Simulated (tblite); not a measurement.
C6H15BOSi.
Bonds: C1–C2 (double), C2–B3, B3–O4, O4–Si5, C2–C6, C6–C7, C6–C8, C6–C9. Hydrogens: H10, H11 on C1; H12 on B3; H13, H14, H15 on Si5; H16, H17, H18 on C7; H19, H20, H21 on C8; H22, H23, H24 on C9.

Computed with GFN2-xTB (tblite), gas phase: L-BFGS steps from a force-field or distance-geometry start until the largest atomic force falls under 0.01 eV/Å.

The end geometry, which sets the zero of energy:
```
atom  x, y, z in Å
C1      0.7850   -0.5568   -1.4487
C2      0.2056   -0.2091   -0.3003
B3      1.0987   -0.1151    1.0016
O4      2.4138   -0.0423    0.9314
Si5     3.9159    0.0448    0.3662
C6     -1.2894    0.0654   -0.1972
C7     -1.9254   -0.9991    0.7068
C8     -1.4899    1.4557    0.4198
C9     -2.0051    0.0353   -1.5513
H10     0.2631   -0.6722   -2.3841
H11     1.8451   -0.7544   -1.4879
H12     0.6365   -0.1265    2.0890
H13     4.3135   -1.3321    0.0722
H14     4.7031    0.6345    1.4492
H15     3.9685    0.8863   -0.8330
H16    -2.9977   -0.8318    0.7862
H17    -1.7589   -1.9912    0.2926
H18    -1.4964   -0.9688    1.7033
H19    -2.5505    1.6631    0.5483
H20    -1.0042    1.5222    1.3891
H21    -1.0649    2.2184   -0.2295
H22    -1.9496   -0.9526   -2.0020
H23    -3.0556    0.2831   -1.4130
H24    -1.5729    0.7630   -2.2341
```

Task: These geometries come from the run, each turned onto the end geometry. Order them by energy, lowest first.
A.
```
atom  x, y, z in Å
C1      0.6783   -0.6554   -1.5855
C2      0.1896   -0.2563   -0.4149
B3      1.1917   -0.1764    0.7953
O4      2.2837    0.5697    0.6932
Si5     3.8625    0.2720    0.4776
C6     -1.2726    0.0456   -0.1747
C7     -1.9000   -0.8880    0.8752
C8     -1.4112    1.4932    0.3610
C9     -2.0306   -0.0989   -1.4951
H10     0.0851   -0.8133   -2.4693
H11     1.7198   -0.8901   -1.7484
H12     1.1364   -0.9301    1.7152
H13     3.8295   -0.8999   -0.3758
H14     4.4523   -0.0366    1.7770
H15     4.4162    1.4582   -0.1829
H16    -2.9766   -0.7195    0.8793
H17    -1.7159   -1.9418    0.6839
H18    -1.5102   -0.6821    1.8704
H19    -2.1707    2.0213   -0.2099
H20    -1.7159    1.5064    1.4086
H21    -0.4842    2.0593    0.2663
H22    -1.9794   -1.1258   -1.8537
H23    -3.0813    0.1386   -1.3737
H24    -1.6082    0.5695   -2.2446
```
B.
```
atom  x, y, z in Å
C1      0.6709   -0.6731   -1.5600
C2      0.1449   -0.3172   -0.3862
B3      1.1223   -0.1618    0.8438
O4      2.4221   -0.1230    0.6369
Si5     3.9932    0.1491    0.4864
C6     -1.3265    0.0261   -0.2007
C7     -1.9629   -0.9354    0.8127
C8     -1.3905    1.4665    0.3398
C9     -2.0968   -0.0651   -1.5205
H10     0.1318   -0.7864   -2.4876
H11     1.7297   -0.8722   -1.6342
H12     0.7422   -0.0716    1.9578
H13     4.5451   -0.8595   -0.4177
H14     4.6372    0.0490    1.7999
H15     4.0755    1.5030   -0.0647
H16    -3.0097   -0.6891    0.9746
H17    -1.9094   -1.9570    0.4452
H18    -1.4594   -0.8862    1.7743
H19    -2.3634    1.9105    0.1444
H20    -1.2050    1.4914    1.4106
H21    -0.6279    2.0785   -0.1363
H22    -2.0344   -1.0705   -1.9310
H23    -3.1441    0.1782   -1.3648
H24    -1.6968    0.6358   -2.2480
```
C.
```
atom  x, y, z in Å
C1      0.7990   -0.5667   -1.4254
C2      0.2107   -0.2024   -0.2862
B3      1.0997   -0.0846    1.0172
O4      2.4174   -0.0342    0.9562
Si5     3.9074    0.0389    0.3536
C6     -1.2874    0.0636   -0.1966
C7     -1.9206   -0.9807    0.7319
C8     -1.5046    1.4674    0.3833
C9     -1.9958   -0.0043   -1.5524
H10     0.2815   -0.7156   -2.3596
H11     1.8638   -0.7439   -1.4561
H12     0.6269   -0.0582    2.1002
H13     4.2096   -1.2549   -0.2647
H14     4.7770    0.2922    1.5032
H15     3.9668    1.1246   -0.6267
H16    -2.9968   -0.8318    0.7883
H17    -1.7298   -1.9829    0.3549
H18    -1.5089   -0.9061    1.7332
H19    -2.5690    1.6711    0.4845
H20    -1.0418    1.5619    1.3626
H21    -1.0713    2.2182   -0.2740
H22    -1.9159   -0.9966   -1.9877
H23    -3.0516    0.2222   -1.4208
H24    -1.5781    0.7225   -2.2442
```
D.
```
atom  x, y, z in Å
C1      0.7400   -0.6550   -1.4658
C2      0.1861   -0.2450   -0.3250
B3      1.1071   -0.1008    0.9547
O4      2.4166   -0.0170    0.8279
Si5     3.9639    0.0959    0.4192
C6     -1.3012    0.0623   -0.2079
C7     -1.9313   -0.9675    0.7405
C8     -1.4705    1.4754    0.3697
C9     -2.0437   -0.0061   -1.5469
H10     0.2006   -0.8024   -2.3874
H11     1.7961   -0.8708   -1.5107
H12     0.6761   -0.0715    2.0539
H13     4.3116   -1.1041   -0.3491
H14     4.7390    0.1685    1.6601
H15     4.1112    1.3119   -0.3808
H16    -3.0054   -0.8091    0.8066
H17    -1.7527   -1.9769    0.3745
H18    -1.5071   -0.8868    1.7363
H19    -2.5247    1.7072    0.5088
H20    -0.9654    1.5653    1.3272
H21    -1.0443    2.2098   -0.3105
H22    -1.9897   -1.0070   -1.9695
H23    -3.0919    0.2412   -1.3886
H24    -1.6320    0.7022   -2.2626
```
E.
```
atom  x, y, z in Å
C1      0.6998   -0.7050   -1.5170
C2      0.1663   -0.3010   -0.3656
B3      1.1253   -0.1289    0.8772
O4      2.4208    0.0020    0.6788
Si5     4.0015    0.1672    0.4808
C6     -1.3116    0.0235   -0.2133
C7     -1.9612   -0.9488    0.7789
C8     -1.4094    1.4533    0.3360
C9     -2.0948   -0.0357   -1.5307
H10     0.1448   -0.8594   -2.4255
H11     1.7562   -0.9063   -1.5814
H12     0.7341   -0.1053    1.9928
H13     4.4233   -0.9128   -0.4141
H14     4.6373    0.0561    1.7952
H15     4.2225    1.4850   -0.1131
H16    -2.9950   -0.6556    0.9525
H17    -1.9479   -1.9596    0.3774
H18    -1.4359   -0.9443    1.7296
H19    -2.4478    1.7825    0.3696
H20    -0.9848    1.5180    1.3351
H21    -0.8535    2.1320   -0.3095
H22    -2.0638   -1.0313   -1.9687
H23    -3.1368    0.2171   -1.3377
H24    -1.7011    0.6771   -2.2527
```

Result: C (0.006 eV), D (0.014 eV), E (0.030 eV), B (0.074 eV), A (0.500 eV).

In the order of the answer:

```tsv
step	E above end (eV)	largest force (eV/Å)	rms force component (eV/Å)	rms distance from end (Å)	rms bond change (Å)	bond most changed (Å)
153	0.006	0.05	0.014	0.129	0.001	Si5–H13 +0.002
132	0.014	0.10	0.020	0.208	0.001	Si5–H13 +0.004
64	0.030	0.10	0.029	0.318	0.002	O4–Si5 -0.006
51	0.074	0.12	0.039	0.358	0.002	O4–Si5 -0.006
7	0.500	0.47	0.150	0.519	0.007	C6–C8 +0.016
```

What follows is the cost of the whole relaxation. Hardware: Arm Neoverse N1, one thread, no GPU, shared host. Cost: 3.3 s of wall time.
